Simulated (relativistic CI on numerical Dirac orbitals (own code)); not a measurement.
# Sensitivity of the levels of Lv XCIX to α and to the nuclear radius

Method of calculation: Dirac-Coulomb-Breit CI, separate exchange-only KLI orbitals for each configuration, derivatives by finite differences, unscaled Slater integrals, QED left out (own radial code, finite nucleus).

Configuration list (outside the closed core [Ne]): 3s2.3p6, 3s2.3p5.3d, 3s2.3p4.3d2, 3s.3p6.3d, 3p6.3d2, 3s.3p5.3d2, 3s2.3p4.3d.4s, 3s2.3p5.4s. Levels of other configurations are missing.

With x = (α/α₀)² − 1 an excitation energy changes as ω = ω₀ + qx; K = 2q/ω₀ is the relative enhancement. Terms are leading LS components, so labels can repeat. The field-shift factor is F = δν/δ⟨r²⟩ for the transition from the lowest level.

Lowest level 3s2.3p6 1S_0.

| Level | ω₀ (cm⁻¹) | q (cm⁻¹) | F (GHz/fm²) |
| --- | --- | --- | --- |
| 3s2.3p5.3d 3P°_0 | 3607937 | 469400 | 1360 |
| 3s2.3p5.3d 3P°_1 | 3789045 | 467100 | 1390 |
| 3s2.3p5.3d 3F°_3 | 3792895 | 422800 | 1400 |
| 3s2.3p5.3d 3D°_2 | 3867790 | 454200 | 1390 |
| 3s2.3p4.3d2 5D_0 | 7358341 | 983500 | 2890 |
| 3s2.3p4.3d2 3F_3 | 7492622 | 939800 | 2900 |
| 3s2.3p4.3d2 5D_1 | 7495843 | 979600 | 2880 |
| 3s2.3p4.3d2 3G_4 | 7544550 | 907600 | 2900 |
| 3s2.3p4.3d2 3F_2 | 7548645 | 964000 | 2880 |
| 3s2.3p4.3d2 3F_2 | 7753851 | 987100 | 2860 |
| 3s2.3p4.3d2 3P_2 | 7973067 | 1.01e+06 | 2910 |
| 3s2.3p4.3d2 3P_0 | 8269780 | 1.062e+06 | 2890 |
| 3s2.3p5.3d 3F°_4 | 8682512 | 5.691e+06 | 3300 |
| 3s2.3p5.3d 1D°_2 | 8770960 | 5.726e+06 | 3240 |
| 3s2.3p5.3d 3D°_3 | 8924440 | 5.73e+06 | 3280 |
| 3s2.3p5.3d 1P°_1 | 9345660 | 5.775e+06 | 3290 |
| 3s2.3p4.3d2 5F_4 | 12330851 | 6.183e+06 | 4770 |
| 3s2.3p4.3d2 5G_5 | 12365790 | 6.153e+06 | 4770 |
| 3s2.3p4.3d2 3F_3 | 12443762 | 6.198e+06 | 4750 |
| 3s2.3p4.3d2 3P_2 | 12460634 | 6.226e+06 | 4750 |
| 3s2.3p4.3d2 5D_4 | 12513097 | 6.173e+06 | 4780 |
| 3s2.3p4.3d2 3G_5 | 12543895 | 6.148e+06 | 4780 |
| 3s2.3p4.3d2 5P_3 | 12546926 | 6.229e+06 | 4770 |

At this charge energies of transitions that change n are usually good to better than 1 %, and those within a shell (Δn = 0) to a few per cent.

Which transition from the lowest level has the largest |K|?

3s2.3p5.3d 3F°_4 at 8682512 cm⁻¹, K = 1.31.
